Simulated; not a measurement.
Reactions of methyl acrylate.

Gas-phase electronic energies from the program, PBE0-D4/def2-TZVP geometries. CCSD(T)/CBS is the MP2 limit (def2-TZVPP, def2-QZVPP) plus CCSD(T) − MP2 in def2-TZVPP, frozen cores. This one scheme is used for every species. Functionals use def2-TZVPP. For Se outer-core shells are correlated without core-valence functions, which leaves a few kJ/mol of doubt a bond. Scalar relativity is left out up to krypton. Each species was taken in one conformer, which may not be the lowest.

```json
{"reaction": "`C=CC(=O)OC` + `BNC=C` → `BN(C)C=C` + `C=CC(=O)O`", "PBE0-D4 (kcal/mol)": "-4.5", "CCSD/CBS(def2) (kcal/mol)": "-4.6", "HF/CBS(def2) (kcal/mol)": "-1.4"}
{"reaction": "`C=CC(=O)OC` + `BNC` → `BN(C)C=C` + `COC=O`", "PBE0-D4 (kcal/mol)": "5.8", "CCSD/CBS(def2) (kcal/mol)": "6.4", "HF/CBS(def2) (kcal/mol)": "8.0"}
{"reaction": "`C=CC(=O)OC` + `CO[SiH](S)Cl` → `CO[SiH](Cl)SC` + `C=CC(=O)O`", "PBE0-D4 (kcal/mol)": "-7.8", "CCSD/CBS(def2) (kcal/mol)": "-7.2", "HF/CBS(def2) (kcal/mol)": "-5.1"}
{"reaction": "`C=CC(=O)OC` + CH₃OH → `COC(=O)OC` + `C=C`", "PBE0-D4 (kcal/mol)": "-3.7", "CCSD/CBS(def2) (kcal/mol)": "-3.4", "HF/CBS(def2) (kcal/mol)": "-7.0"}
{"reaction": "`C=CC(=O)OC` + `CCCO` → `CCCOC(=O)OC` + `C=C`", "PBE0-D4 (kcal/mol)": "-3.6", "CCSD/CBS(def2) (kcal/mol)": "-3.5", "HF/CBS(def2) (kcal/mol)": "-7.1"}
{"reaction": "`C=CC(=O)OC` + `B[SeH]` → `B[Se]C=C` + `COC=O`", "PBE0-D4 (kcal/mol)": "7.2", "CCSD/CBS(def2) (kcal/mol)": "7.4", "HF/CBS(def2) (kcal/mol)": "9.7"}
{"reaction": "`C=CC(=O)OC` + `C#CO` → `C#COC(=O)C=C` + CH₃OH", "PBE0-D4 (kcal/mol)": "9.6", "CCSD/CBS(def2) (kcal/mol)": "9.1", "HF/CBS(def2) (kcal/mol)": "9.9"}
```

Question: Give the CCSD(T)/CBS values in the same order. (Estimate.)

Answer: The calculation gave: -4.8, 6.1, -7.4, -3.0, -3.0, 7.0, 9.0 kcal/mol.

Largest T1 diagnostic: 0.015, for `C#COC(=O)C=C`.

Wall times of runs on species here (5 to 18 atoms): PBE0-D4/def2-TZVPP single point (17 runs), 0.45 to 6.5 s each on 2 to 4 threads, plus one NVIDIA H100 GPU for 2 of the runs; PBE0-D4/def2-TZVP vibrational analysis (14 runs), 10 s to 2.9 min each on 2 to 4 threads, plus one NVIDIA H100 GPU for one of the runs. They ran on various AMD EPYC, Arm Neoverse and Intel Xeon processors (where recorded). Some hosts and some GPUs were shared with other jobs. The program was a development build.
